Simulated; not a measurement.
Results of a calculation; reference values are marked as such.
All-electron atom: Ir IX in [Kr] 4d10 4f14 5s1.5 5p6 5d1 6s0.5 (fractional occupations, a model configuration).

Code: a radial shooting solver on a logarithmic mesh with Libxc functionals. Model: Dirac Kohn-Sham, PBE, spin-unpolarised, spherical densities, point nucleus; open shells are shared between the two j in proportion to 2j + 1.

Energy parts (eV):
| part | energy |
|---|---|
| total | -485455.62 |
| kinetic | 553478.72 |
| electron-nucleus | -1209928.45 |
| Hartree | 180368.37 |
| exchange-correlation | -9374.27 |

Orbitals (lengths in bohr, moments of r in powers of bohr; r(max) is where P^2 peaks):
orbital  occ.  eigenvalue (eV)      <r>      <r^2>   r(max)       <r^4>
1s1/2       2        -76149.48  0.01743  0.0004193  0.01081   4.807e-07
2s1/2       2        -13416.57  0.07294   0.006357  0.06249  0.00007078
2p1/2       2        -12855.80  0.06017   0.004516  0.04620  0.00004232
2p3/2       4        -11227.93  0.06848   0.005709  0.05336  0.00006392
3s1/2       2        -3234.522   0.1899    0.04137   0.1759    0.002589
3p1/2       2        -2983.729   0.1801    0.03782   0.1644    0.002269
3p3/2       4        -2627.184   0.1954    0.04430   0.1790    0.003077
3d3/2       4        -2209.333   0.1704    0.03411   0.1397    0.002059
3d5/2       6        -2132.276   0.1751    0.03588   0.1437    0.002258
4s1/2       2        -788.8856   0.4230     0.2022   0.3976     0.05920
4p1/2       2        -683.0808   0.4265     0.2071   0.3964     0.06378
4p3/2       4        -598.6969   0.4601     0.2407   0.4267     0.08597
4d3/2       4        -425.4345   0.4712     0.2569   0.4209      0.1052
4d5/2       6        -409.7492   0.4823     0.2690   0.4303      0.1152
4f5/2       6        -188.9725   0.5238     0.3328   0.3920      0.2249
4f7/2       8        -185.8021   0.5307     0.3416   0.3966      0.2370
5s1/2     1.5        -218.2701   0.9479      1.003   0.8810       1.424
5p1/2       2        -183.3929    1.011      1.145   0.9286       1.887
5p3/2       4        -167.7582    1.085      1.318   0.9991       2.488
5d3/2     0.4        -116.9337    1.278      1.842    1.147       5.022
5d5/2     0.6        -114.6904    1.303      1.912    1.171       5.402
5f5/2       0         -65.9301    1.874      3.981    1.672       23.84
5f7/2       0         -65.6464    1.886      4.029    1.685       24.38
6s1/2     0.5         -93.1060    1.915      4.065    1.852       22.42
6p1/2       0         -81.3292    2.074      4.776    2.008       31.05
6p3/2       0         -77.0041    2.185      5.299    2.129       38.05
6d3/2       0         -59.4049    2.575      7.404    2.540       74.85
6d5/2       0         -58.6933    2.607      7.586    2.576       78.50
7s1/2       0         -52.1336    3.236      11.63    3.316       179.3

The highest occupied level is 6s1/2 at -93.106 eV. The density falls to 0.001 e/bohr^3 at r = 2.85 bohr. Summed over all electrons, <r^2> = 22.87 bohr^2, which gives a Langevin (diamagnetic) susceptibility term of -18.1 x 10^-6 cm^3/mol.

Timing: the run behind this needed 0.19 s of wall time on one thread (processor not recorded).
